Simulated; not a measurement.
Program: an electronic-structure code.

input.yaml

```yaml
crystal:
  periodic: [false, false, false]
  atoms:
    - { symbol: In, position_ang: [0.014127, 0.040626, 0.152331] }
    - { symbol: O, position_ang: [-0.231905, -0.715512, 1.982544] }
    - { symbol: H, position_ang: [-1.165662, -0.818106, 2.203182] }
    - { symbol: O, position_ang: [1.816785, 0.098793, -0.690705] }
    - { symbol: H, position_ang: [2.471549, -0.325783, -0.122276] }
    - { symbol: Cl, position_ang: [-1.863972, 0.564793, -1.148261] }
    - { symbol: P, position_ang: [0.465343, 3.013319, 1.333529] }
    - { symbol: H, position_ang: [1.458972, 2.331455, 0.560613] }
    - { symbol: H, position_ang: [-0.589301, 2.768863, 0.398185] }
    - { symbol: H, position_ang: [0.158364, 1.878953, 2.152856] }
basis:
  gaussian: { orbitals: def2-SVP }
hamiltonian:
  xc: pbe0
  dispersion: d4
neb:
  order_check: false
  images: 5
  f_tol: 0.03
  max_iterations: 8
  final_atoms:
    - { symbol: In, position_ang: [0.014127, 0.040626, 0.152331] }
    - { symbol: O, position_ang: [-0.231905, -0.715512, 1.982544] }
    - { symbol: H, position_ang: [-1.165662, -0.818106, 2.203182] }
    - { symbol: O, position_ang: [1.816785, 0.098793, -0.690705] }
    - { symbol: H, position_ang: [2.471549, -0.325783, -0.122276] }
    - { symbol: Cl, position_ang: [-1.863972, 0.564793, -1.148261] }
    - { symbol: P, position_ang: [0.465343, 3.013319, 1.333529] }
    - { symbol: H, position_ang: [1.458972, 2.331455, 0.560613] }
    - { symbol: H, position_ang: [-0.589301, 2.768863, 0.398185] }
    - { symbol: H, position_ang: [0.158364, 1.878953, 2.152856] }
  initial_path: idpp
```

Command:

```bash
$ dft run input.yaml --threads 4 --pin off --max-ram 5120MiB --backend cpu --events-out ev --progress --plain --runs-dir out
```

What happens when this is run?

The input was rejected before any iteration.

```
Error: invalid value for `neb.final_atoms`: is identical to crystal.atoms — the two endpoints must differ for a path to exist
```

Cost: the PBE0-D4/def2-SVP path search behind this (10 atoms in its input) lasted 0.02 s of wall time on 4 threads of Arm Neoverse V2. The host was shared, so the time is rough. The program was a development build.
